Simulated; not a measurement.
All-electron atom: Ca14+ in [He] 2s2 2p1.5 3p0.5 (fractional occupations, a model configuration). Calculated with a radial shooting solver on a logarithmic mesh with Libxc functionals: scalar-relativistic Kohn-Sham, SCAN, spin-unpolarised, spherical densities, finite nucleus; meta-GGA in the generalised Kohn-Sham scheme; Fermi nuclear charge, rms radius 3.4776 fm.

Radial electron density D(r) = 4 pi r^2 rho(r):

r (bohr)  D(r) (e/bohr)
0.002797         0.5070
0.003104         0.6153
0.003472         0.7567
0.003883         0.9290
0.004343          1.138
0.004819          1.372
0.00539           1.674
0.006029          2.036
0.006744          2.469
0.007483          2.945
0.00837           3.547
0.009362          4.255
0.01039           5.017
0.01162           5.960
0.013             7.039
0.01454           8.260
0.01613           9.519
0.01804           11.00
0.02018           12.61
0.02257           14.30
0.02504           15.91
0.02801           17.63
0.03133           19.26
0.03505           20.72
0.03889           21.83
0.04349           22.67
0.04865           23.04
0.05398           22.90
0.06038           22.20
0.06753           20.93
0.07554           19.19
0.08382           17.27
0.09375           15.06
0.1049            12.95
0.1173            11.18
0.1301            10.02
0.1456            9.406
0.1628            9.442
0.1807            9.936
0.2021            10.72
0.226             11.44
0.2528            11.78
0.2805            11.54
0.3138            10.63
0.3509            9.117
0.3925            7.260
0.4356            5.502
0.4872            3.845
0.5449            2.597
0.6095            1.783
0.6763            1.330
0.7564            1.030
0.8461           0.8055
0.9388           0.6093
1.05             0.4075
1.175            0.2376
1.314            0.1181
1.458           0.05264
1.63            0.01824
1.824          0.005088
2.04           0.001118
2.263         0.0002160

D(r) has 2 maxima, at r = 0.0498, 0.255 bohr, and minima at 0.153 bohr, inside which lie 2.21 electrons.

Cost: the calculation behind this took 0.09 s of wall time on one thread (processor not recorded).
